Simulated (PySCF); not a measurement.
Intended: ClCu, triplet, at a GFN2-xTB geometry (such geometries of metal compounds can be far from the true shape) (the multiplicity is a formal guess), LC-WPBE/6-31G*, TDA in PySCF.

Input for PySCF:
```python
from pyscf import gto, scf, dft, tdscf

mol = gto.M(
    atom='''
Cu   -0.00000000   -0.00000000   -0.78379968
Cl    0.00000000    0.00000000    1.33707005
''',
    basis='6-31g*',
    spin=2,
    verbose=4,
)

mf = dft.UKS(mol)
mf.xc = 'lc_wpbe'
mf.kernel()
td = mf.TDA()
td.nstates = 5
td.max_cycle = 1
td.kernel()
td.analyze()
```

It wrote (shortened):

```
wfnsym = None
conv_tol = 1e-05
eigh lindep = 1e-12
eigh level_shift = 0
eigh max_cycle = 1

TD-SCF states [0, 1, 2, 3, 4] not converged.
Excitation energies (eV)
[1.20027799 1.65047985 4.09494123 4.11406368 4.29415088]

** Excitation energies and oscillator strengths **
Excited State   1:      1.20028 eV   1032.96 nm  f=0.0000
      20b ->   23b     -1.00000
Excited State   2:      1.65048 eV    751.20 nm  f=0.0000
      22b ->   23b      1.00000
Excited State   3:      4.09494 eV    302.77 nm  f=0.2064
      24a ->   25a      1.00000
Excited State   4:      4.11406 eV    301.37 nm  f=0.1331
      21b ->   23b      1.00000
Excited State   5:      4.29415 eV    288.73 nm  f=0.2140
      24a ->   26a      1.00000

** Transition electric dipole moments (AU) **
state          X           Y           Z        Dip. S.      Osc.
  1         0.0327     -0.0116      0.0000      0.0012      0.0000
  2        -0.0000      0.0000     -0.0002      0.0000      0.0000
  3        -1.3522      0.4781      0.0000      2.0570      0.2064
  4        -0.0000      0.0000     -1.1490      1.3201      0.1331
  5        -0.4754     -1.3446     -0.0000      2.0339      0.2140

** Transition velocity dipole moments (imaginary part, AU) **
state          X           Y           Z        Dip. S.      Osc.
  1        -0.0240      0.0085      0.0000      0.0006      0.0098
  2        -0.0000     -0.0000     -0.0000      0.0000      0.0000
  3        -0.1882      0.0666      0.0000      0.0399      0.1766
  4        -0.0000      0.0000     -0.0869      0.0076      0.0333
  5        -0.0667     -0.1885     -0.0000      0.0400      0.1689

** Transition magnetic dipole moments (imaginary part, AU) **
state          X           Y           Z
  1         0.0757      0.2145      0.0000
  2        -0.0000      0.0000     -0.6173
  3        -0.2925     -0.8271      0.0000
  4        -0.0000     -0.0000      0.0001
  5         0.8166     -0.2887      0.0000
```

Task: Why isn't this the intended calculation, and what should change?

Result: td.max_cycle is too small. The run doesn't converge: `TD-SCF states [0, 1, 2, 3, 4] not converged.`. Mend: leave the default.
```diff
 td.nstates = 5
-td.max_cycle = 1
 td.kernel()
```
The mended run converges to roots at 0.25, 0.45, 2.60, 3.13 and 3.51 eV above the triplet reference (the ground state of CuCl is a singlet). The SCF energy, -2099.98873 Eh, is the same in both runs.
